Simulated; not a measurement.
The tin ion Sn2+, 48 electrons, occupied as [Kr] 4d10 5s1 5p1 (not the ground configuration).

All-electron calculation, scalar-relativistic Kohn-Sham, SOGGA, spin-unpolarised, spherical densities, finite nucleus; Fermi nuclear charge, rms radius 4.6519 fm. Program: a radial shooting solver on a logarithmic mesh with Libxc functionals.

Energy parts (eV):
| part | energy |
|---|---|
| total | -167971.817 |
| kinetic | 175360.941 |
| electron-nucleus | -405380.338 |
| Hartree | 66431.532 |
| exchange-correlation | -4383.952 |

Orbitals (lengths in bohr, moments of r in powers of bohr; r(max) is where P^2 peaks):
| orbital | occ. | eigenvalue (eV) | r(max) |
|---|---|---|---|
| 1s | 2 | -29016.03 | 0.01878 |
| 2s | 2 | -4396.645 | 0.1061 |
| 2p | 6 | -3949.701 | 0.08496 |
| 3s | 2 | -863.4612 | 0.3077 |
| 3p | 6 | -717.3815 | 0.3011 |
| 3d | 10 | -492.2511 | 0.2510 |
| 4s | 2 | -152.6312 | 0.7455 |
| 4p | 6 | -108.4556 | 0.7883 |
| 4d | 10 | -44.5213 | 0.8864 |
| 5s | 1 | -26.8905 | 1.931 |
| 5p | 1 | -18.4125 | 2.290 |

The highest occupied level is 5p at -18.412 eV. The density falls to 0.001 e/bohr^3 at r = 3.90 bohr. Summed over all electrons, <r^2> = 36.57 bohr^2, which gives a Langevin (diamagnetic) susceptibility term of -29 x 10^-6 cm^3/mol.

The run behind this took 0.16 s (wall time) on one thread (processor not recorded).
